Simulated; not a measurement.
Successive ionisation energies (eV) of one element, from differences of total energies of ions in their ground configurations, starting at charge 22: 591.44, 702.77, 735.67, 844.46, 896.70, 949.96, 1004.2, 1059.4, 1115.5, 1172.4, 1250.1, 1310.4, 1371.6, 1433.7, 1496.6, 1560.4, 1624.9, 1965.9, 2027.1, 2088.6, 2150.3, 2212.2. Method: scalar-relativistic Kohn-Sham, SCAN, spin-polarised, spherical densities, finite nucleus; open shells are filled with parallel spins first (spin-orbit coupling, left out, can overturn this in heavy ions); meta-GGA in the generalised Kohn-Sham scheme; Fermi nuclear charge, rms radius 5.5391 fm; computed with a radial shooting solver on a logarithmic mesh with Libxc functionals. Which element is it?

Answer. Astatine (Z = 85). The first species listed is At22+ in [Kr] 4d10 4f14 5s2 5p1, the last At43+ in [Kr] 4d6.

Cost: 23 timed runs behind this took 0.2 to 0.26 s of wall time each (median 0.23 s), on one thread (processor not recorded).
